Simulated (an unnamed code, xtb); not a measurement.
## Two structures of BGeH7Si

Structure a: a singlet given by its coordinates. Structure b: `B[SiH2][GeH3]`, a singlet. Both are isolated molecules in the gas phase, relaxed with B3LYP-D3(BJ)/def2-SVP; the shapes shown needn't be the lowest conformers.

a (Å):

```xyz
10

B    -1.7002    1.0410   -2.6566
Ge   -1.2415    2.0005   -1.0169
Si    0.2516    0.0750   -2.4110
H     0.2542   -0.5430   -3.7675
H     0.2836   -0.9978   -1.3768
H     1.4992    0.8864   -2.2796
H    -1.5914    1.6558   -3.6888
H    -2.4169    0.0735   -2.5617
H    -1.2145    1.3651    0.3983
H    -0.2994    3.2308   -0.9599
```

Close contacts (Å): B1–Ge2 1.95, B1–Si3 2.19, Ge2–Si3 2.81, B1–H7 1.21, B1–H8 1.21, Ge2–H9 1.55, Ge2–H10 1.55, Si3–H4 1.49, Si3–H5 1.49, Si3–H6 1.49.

b (Å):

```xyz
10

B    -0.6948   -0.3655   -3.4973
Ge   -1.2600    1.8250   -0.8790
Si    0.4064    0.7264   -2.2425
H    -1.0550   -1.4767   -3.1974
H    -1.1085    0.1079   -4.5266
H     1.2779   -0.0541   -1.3136
H     1.2188    1.8048   -2.8817
H    -2.1334    0.7907   -0.1371
H    -2.1848    2.7066   -1.7450
H    -0.5706    2.7239    0.1703
```

Problem. Estimate E(b) − E(a) at the level CCSD(T)/def2-TZVP.

Solution. Calculated at CCSD(T)/def2-TZVP: E(b) − E(a) = −2.9 kcal/mol, so structure b lies lower.

How the difference moves with the method:

```csv
level,geometry,E(b) − E(a) (kcal/mol),departure from the last row (kcal/mol),"job, with rough time for the two"
B3LYP-D3(BJ)/def2-SVP,B3LYP-D3(BJ)/def2-SVP,−3.1,−0.2,"optimisation, 49 s"
HF/def2-TZVP,B3LYP-D3(BJ)/def2-SVP,−16.5,−13.6,part of the CCSD(T) run
MP2/def2-TZVP,B3LYP-D3(BJ)/def2-SVP,−0.9,+2.0,part of the CCSD(T) run
CCSD(T)/def2-TZVP,B3LYP-D3(BJ)/def2-SVP,−2.9,,"single point, 26 s"
```

The levels shown agree on the order. The largest departure from CCSD(T)/def2-TZVP is that of HF/def2-TZVP, 13.6 kcal/mol. Levels run at GFN2-xTB geometries aren't shown.

With harmonic frequencies from B3LYP-D3(BJ)/def2-SVP (ideal gas, rigid rotor, one conformer each, 298.15 K, 1 atm): on the last row, ΔE + ΔZPE = −3.1 kcal/mol. A mode under 50 cm⁻¹ makes harmonic enthalpies and free energies unreliable, so none is given.

The correlated steps freeze 15 core orbitals; the filled d shell of Ge is correlated, in a basis made for valence electrons. Programs: unnamed code; the last row on 2 threads of Intel(R) Xeon(R) 6975P-C (Granite Rapids) on a shared host.
